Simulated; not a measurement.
Values are calculated unless marked as measured or tabulated.
Task: The mean radii <r> (bohr) of the occupied orbitals of an atom or ion are listed with their occupations. Code: a radial shooting solver on a logarithmic mesh with Libxc functionals. Model: Dirac Kohn-Sham, PBEsol, spin-unpolarised, spherical densities, finite nucleus; Fermi nuclear charge, rms radius of each element as measured or else 0.836 A^(1/3) + 0.57 fm.

| orbital | occ. | <r> |
|---|---|---|
| 1s1/2 | 2 | 0.01163 |
| 2s1/2 | 2 | 0.04786 |
| 2p1/2 | 2 | 0.03805 |
| 2p3/2 | 4 | 0.04974 |
| 3s1/2 | 2 | 0.1254 |
| 3p1/2 | 2 | 0.1169 |
| 3p3/2 | 4 | 0.1378 |
| 3d3/2 | 4 | 0.1180 |
| 3d5/2 | 6 | 0.1240 |
| 4s1/2 | 2 | 0.2701 |
| 4p1/2 | 2 | 0.2666 |
| 4p3/2 | 4 | 0.3061 |
| 4d3/2 | 4 | 0.2992 |
| 4d5/2 | 6 | 0.3104 |
| 4f5/2 | 6 | 0.2921 |
| 4f7/2 | 8 | 0.2974 |
| 5s1/2 | 2 | 0.5462 |
| 5p1/2 | 2 | 0.5610 |
| 5p3/2 | 4 | 0.6438 |
| 5d3/2 | 4 | 0.7007 |
| 5d5/2 | 6 | 0.7290 |
| 6s1/2 | 2 | 1.210 |
| 6p1/2 | 2 | 1.348 |
| 6p3/2 | 4 | 1.646 |
| 5f5/2 | 6 | 1.036 |
| 5f7/2 | 8 | 1.081 |
| 7s1/2 | 1 | 3.400 |

Name the element and its charge. Open shells, if any, are shared by 2j + 1.

Result: Z = 102, nobelium, charge +1: No+ in [Rn] 5f14 7s1. The 1s radius gives Z: for a bare nucleus <r> = (2 gamma + 1)/(2Z) with gamma = sqrt(1 - (Z/c)^2), 0.01145 bohr for Z = 102, and screening makes it slightly larger (0.01163 here). The occupations add up to 101, and the charge is Z minus that.

Cost: the calculation behind this took 0.22 s of wall time on one thread (processor not recorded).
